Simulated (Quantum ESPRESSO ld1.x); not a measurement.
Q: Cf74+, 24 electrons, occupied as [Ar] 3d6. Calculated with ld1.x of Quantum ESPRESSO 7.5: Dirac Kohn-Sham, PBE, spin-unpolarised, spherical densities, point nucleus; open shells are shared between the two j in proportion to 2j + 1. Some entries of the table are withheld. Estimate them.

orbital,occ.,eigenvalue (eV),<r^2> (bohr^2),r(max) (bohr)
1s1/2,2,(1),0.0002169,0.0072
2s1/2,2,-31584.754,0.003136,0.044
2p1/2,2,-30739.011,0.002129,0.031
2p3/2,4,-25415.299,0.003261,0.040
3s1/2,2,(2),0.01917,0.122
3p1/2,2,-11498.698,0.01698,0.113
3p3/2,4,-10142.944,0.02206,0.130
3d3/2,2.4,(3),0.01608,(4)
3d5/2,3.6,(5),0.01738,(6)

A: 
(1) 1s1/2 eigenvalue (eV): -141267.961
(2) 3s1/2 eigenvalue (eV): -11846.728
(3) 3d3/2 eigenvalue (eV): -9666.088
(4) 3d3/2 r(max) (bohr): 0.099
(5) 3d5/2 eigenvalue (eV): -9391.103
(6) 3d5/2 r(max) (bohr): 0.103

Run time: the calculation behind this took 1.6 s on one thread (processor not recorded).
